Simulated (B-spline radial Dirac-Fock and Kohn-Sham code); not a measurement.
X-ray lines that fill the 2p1/2 vacancy in Ra²⁺

System: radium as Ra²⁺, configuration 1s2 2s2 2p6 3s2 3p6 3d10 4s2 4p6 4d10 4f14 5s2 5p6 5d10 6s2 6p6.

The run's input, task.json:

```json
{"items": [{
  "Z": 88,
  "q": 2,
  "cfg": [[1, 0, 2], [2, 0, 2], [2, 1, 6], [3, 0, 2], [3, 1, 6], [3, 2, 10], [4, 0, 2], [4, 1, 6], [4, 2, 10], [4, 3, 14], [5, 0, 2], [5, 1, 6], [5, 2, 10], [6, 0, 2], [6, 1, 6]],
  "A": 226,
  "rrms": 5.7211,
  "do": ["binding", "quiet", "decay"],
  "holes": ["K", "L1", "L2", "L3", "M1", "M2", "M3", "M4", "M5", "N1", "N2", "N3", "N4", "N5", "N6", "N7"]
}]}
```

Launch: `python xray_run.py task.json out`

Level of theory: one-electron (LDA, Dirac) transition rates at Dirac-Fock energies; a radial B-spline solver.

```csv
line,multipole,energy (eV),rate (s⁻¹),share (%)
L2-M1,E1,13654.5,1.07e+14,2.08
L2-M3,E2,14692.2,5.05e+12,0.0983
L2-M4,E1,15233.5,3.97e+15,77.3
L2-N1,E1,17268.6,2.87e+13,0.558
L2-N3,E2,17599.0,1.48e+12,0.0287
L2-N4,E1,17842.5,8.59e+14,16.7
L2-N6,E2,18196.9,4.72e+12,0.0919
L2-O1,E1,18226.7,7.06e+12,0.137
L2-O4,E1,18411.6,1.51e+14,2.94
L2-P1,E1,18450.0,1.39e+12,0.0270
```

The listed lines hold 100.0 % of the radiative rate. The radiative width is 3.38 eV in the length form and 3.46 eV in the velocity form; the two differ because the transition energies are not eigenvalue differences of the potential that gave the orbitals.

Values without a named source are computed, but for edge energies of neutral atoms, which are taken from tables.
